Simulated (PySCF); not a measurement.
H4GeSe, singlet, at a GFN2-xTB geometry; HF/cc-pVDZ, IEF-PCM(2-propanol) run with PySCF.

PySCF was given this input:
```python
from pyscf import gto, scf, solvent

mol = gto.M(
    atom='''
Ge   -1.06809361    0.37189054    0.10719486
Se    1.09227655   -0.42050576   -0.12420499
H    -1.29571974    1.58568278   -0.74626518
H    -1.99218069   -0.71874003   -0.33211227
H    -1.36794473    0.72759380    1.53459331
H     1.69743785    0.80216221    0.33651800
''',
    basis='cc-pvdz',
    verbose=4,
)

mf = scf.RHF(mol)
mf = mf.PCM()
mf.with_solvent.method = 'IEF-PCM'
mf.with_solvent.eps = 19.264
mf.with_solvent.vdw_scale = 1.0
mf.kernel()
```

The log (banner, timings and long lists left out):

```
PySCF version 2.14.0

[INPUT] verbose = 4
[INPUT] num. atoms = 6
[INPUT] num. electrons = 70
[INPUT] charge = 0
[INPUT] spin (= nelec alpha-beta = 2S) = 0
[INPUT] symmetry False subgroup None
[INPUT] Mole.unit = angstrom
[INPUT] Symbol           X                Y                Z      unit          X                Y                Z       unit  Magmom
[INPUT]  1 Ge    -1.068093610000   0.371890540000   0.107194860000 AA   -2.018404398298   0.702771268917   0.202568927361 Bohr   0.0
[INPUT]  2 Se     1.092276550000  -0.420505760000  -0.124204990000 AA    2.064103531785  -0.794640720202  -0.234713414404 Bohr   0.0
[INPUT]  3 H     -1.295719740000   1.585682780000  -0.746265180000 AA   -2.448555442793   2.996506174639  -1.410236806499 Bohr   0.0
[INPUT]  4 H     -1.992180690000  -0.718740030000  -0.332112270000 AA   -3.764675894747  -1.358221811462  -0.627601232908 Bohr   0.0
[INPUT]  5 H     -1.367944730000   0.727593800000   1.534593310000 AA   -2.585040893242   1.374953011932   2.899961068490 Bohr   0.0
[INPUT]  6 H      1.697437850000   0.802162210000   0.336518000000 AA    3.207692649971   1.515866884376   0.635926855986 Bohr   0.0

nuclear repulsion = 319.564860369635
number of shells = 24
number of NR pGTOs = 182
number of NR cGTOs = 74
basis = cc-pvdz
ecp = {}

******** <class 'pyscf.solvent._attach_solvent.PCMRHF'> ********
method = PCMRHF
initial guess = minao
damping factor = 0
level_shift factor = 0
DIIS = <class 'pyscf.scf.diis.CDIIS'>
diis_start_cycle = 1
diis_space = 8
diis_damp = 0
SCF conv_tol = 1e-09
SCF conv_tol_grad = None
SCF max_cycles = 50
direct_scf = True
direct_scf_tol = 1e-13
******** <class 'pyscf.solvent.pcm.PCM'> (In testing) ********

WARN: PCM is an experimental feature. It is still in testing.
Features and APIs may be changed in the future.

lebedev_order = 29 (302 grids per sphere)
eps = 19.264
frozen = False
Set gradient conv threshold to 3.16228e-05
Initial guess from minao.
PCM E_diel = -0.00216931220015688
Solvent Energy = -0.00216931220015688
init E= -4475.9645159611
  HOMO = -0.257670355431294  LUMO = 0.0834452188166868  gap/eV = 9.28223
PCM E_diel = -0.01176492256365
Solvent Energy = -0.01176492256365
cycle= 1 E= -4477.46866254862  delta_E= -1.5  |g|= 0.233  |ddm|= 1.75
  HOMO = -0.339456057508503  LUMO = 0.127190183728215  gap/eV = 12.69809
PCM E_diel = -0.00716081870593417
Solvent Energy = -0.00716081870593417
cycle= 2 E= -4477.49232250704  delta_E= -0.0237  |g|= 0.0671  |ddm|= 0.311
  HOMO = -0.343839447350386  LUMO = 0.140353560862693  gap/eV = 13.17556
PCM E_diel = -0.00771334378404987
Solvent Energy = -0.00771334378404987
cycle= 3 E= -4477.49414747891  delta_E= -0.00182  |g|= 0.0205  |ddm|= 0.0762
  HOMO = -0.34230232145401  LUMO = 0.141759126744377  gap/eV = 13.17198
PCM E_diel = -0.00764422811384195
Solvent Energy = -0.00764422811384195
cycle= 4 E= -4477.4944020382  delta_E= -0.000255  |g|= 0.00394  |ddm|= 0.0365
  HOMO = -0.342902291664855  LUMO = 0.141462056249458  gap/eV = 13.18023
PCM E_diel = -0.00762791079962509
Solvent Energy = -0.00762791079962509
cycle= 5 E= -4477.49441649096  delta_E= -1.45e-05  |g|= 0.00108  |ddm|= 0.0104
  HOMO = -0.342866748504572  LUMO = 0.141532845559627  gap/eV = 13.18118
PCM E_diel = -0.00761862389601338
Solvent Energy = -0.00761862389601338
cycle= 6 E= -4477.4944176738  delta_E= -1.18e-06  |g|= 0.000267  |ddm|= 0.00337
  HOMO = -0.342937236143077  LUMO = 0.141511849433023  gap/eV = 13.18253
PCM E_diel = -0.0076140209977538
Solvent Energy = -0.0076140209977538
cycle= 7 E= -4477.49441773597  delta_E= -6.22e-08  |g|= 6.69e-05  |ddm|= 0.000785
  HOMO = -0.342934586820359  LUMO = 0.141518259883173  gap/eV = 13.18263
PCM E_diel = -0.00761193417566583
Solvent Energy = -0.00761193417566583
cycle= 8 E= -4477.49441774046  delta_E= -4.49e-09  |g|= 1.81e-05  |ddm|= 0.000205
  HOMO = -0.342936558292527  LUMO = 0.141517813168387  gap/eV = 13.18267
PCM E_diel = -0.00761134302087831
Solvent Energy = -0.00761134302087831
cycle= 9 E= -4477.49441774086  delta_E= -3.91e-10  |g|= 3.88e-06  |ddm|= 7.14e-05
  HOMO = -0.342937012901457  LUMO = 0.141517848120483  gap/eV = 13.18269
PCM E_diel = -0.00761132353752906
Solvent Energy = -0.00761132353752906
Extra cycle  E= -4477.49441774087  delta_E= -1.46e-11  |g|= 1.86e-06  |ddm|= 9.26e-06
converged SCF energy = -4477.49441774087
```
